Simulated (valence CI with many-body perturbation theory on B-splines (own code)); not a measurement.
## Hyperfine factors and g values of Cf³⁵⁺

Computed by configuration interaction combined with many-body perturbation theory (CI+MBPT): three valence electrons over a frozen Dirac-Fock core [Kr] 4d10 4f14, a basis of 11 s, 11 p, 10 d, 8 f, 5 g, 2 h functions for each j, with the one-electron correlation potential Σ1, the two-electron term Σ2, the three-electron term Σ3, Breit, model QED; selected CI, second order for the rest, scaled by the run's own slope (own B-spline code, finite nucleus).

No measured spectrum was set against this ion. As an estimate, large intervals hold to a few tenths of a per cent, small ones and those within an open d or f shell to about a per cent. The list stops below the first excitations out of the core.

A/g_I is the dipole constant over the nuclear g factor μ/I (μ in nuclear magnetons, uniformly magnetised nucleus), B/Q the quadrupole constant per barn. Both hold the static response of the core; the bare values leave it out. Large factors of s and p1/2 electrons are usually good to 5 to 10 %; those of open d and f shells near neutrality can be off by tens of per cent, and small factors of p3/2, d and f electrons come from cancelling terms and can be off by a factor of two or in sign, in half-filled shells by more. B is blank for J = 1/2, where it vanishes, and for nearly pure S terms. Energies count from the lowest level.

Levels are named by their leading jj configuration (3d3/2^4 stands for four electrons in 3d with j = 3/2), which in mixed levels can hold well under half, so a name can repeat and another be missing. Letters in brackets count levels of one name in rising energy.

| Level | E (cm⁻¹) | g | A/g_I (MHz) | A/g_I bare | B/Q (MHz/b) | B/Q bare |
| --- | --- | --- | --- | --- | --- | --- |
| (5s^2 5p1/2) J=1/2 | 0 | 0.661 | 746000 | 719000 |  |  |
| (5s 5p1/2^2) J=1/2 | 646620 | 2.117 | 2090000 | 2010000 |  |  |
| (5s^2 5p3/2) J=3/2 | 887200 | 1.331 | 43100 | 39600 | 99400 | 94600 |
| (5s 5p1/2 5p3/2) J=3/2 [a] | 1457600 | 1.643 | 438000 | 419000 | 81500 | 77500 |
| (5s 5p1/2 5p3/2) J=5/2 | 1506000 | 1.348 | 595000 | 571000 | 75700 | 72000 |
| (5s 5p1/2 5p3/2) J=3/2 [b] | 1567700 | 1.006 | 21000 | 18800 | 58400 | 55700 |
| (5s 5p1/2 5p3/2) J=1/2 | 1573900 | 1.271 | -848000 | -819000 |  |  |

The run behind this needed 1.8 min (wall time) on one thread of Arm Neoverse V1. The host was shared with other jobs.
